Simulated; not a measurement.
`C=C([SeH])[SiH2]F` + `C[SiH]1CS1` → `[SeH][SiH]1CS1` + `C=C(C)[SiH2]F`  (redistribution)

Computed with an electronic-structure code on PBE0-D4/def2-TZVP structures; ΔE is electronic, products minus reactants. CBS: MP2 limit from def2 TZ/QZ plus the TZ coupled-cluster correction, frozen cores. Functionals use def2-TZVPP. For Se outer-core shells are correlated without core-valence functions, which leaves a few kJ/mol of doubt a bond. Scalar relativity is left out up to krypton. One conformer a species, not always the lowest.

```json
{"level": "r2SCAN-D4", "ΔE (kJ/mol)": "-57.2"}
{"level": "ωB97X-V", "ΔE (kJ/mol)": "-58.4"}
```

(1) What does CCSD(T)/CBS give? (Best estimate.)

Largest T1 diagnostic among the species: 0.011.

Results:

(1) Computed: -58.5 kJ/mol. The listed levels differ from it by 1.3, 0.1 kJ/mol.

In def2-TZVPP, CCSD(T) changes the Hartree–Fock value by +12.2 kJ/mol (the triples alone add +1.8 kJ/mol) and MP2 changes it by +12.3 kJ/mol. From PBE to PBE0 (25 % exact exchange), in def2-TZVPP and without D4, ΔE moves by −4.1 kJ/mol.

CCSD(T)/CBS has its own doubt, a few kJ/mol and more with outer-core shells, so smaller differences from it don't rank the levels.

Wall times of runs on species here (8 to 12 atoms): PBE0-D4/def2-TZVPP single point (4 runs), 2.2 to 5.5 s each on 2 to 4 threads; PBE0-D4/def2-TZVP vibrational analysis, 3.3 min on 2 threads. They ran on various AMD EPYC and Arm Neoverse processors. The hosts were shared, and the program was a development build.
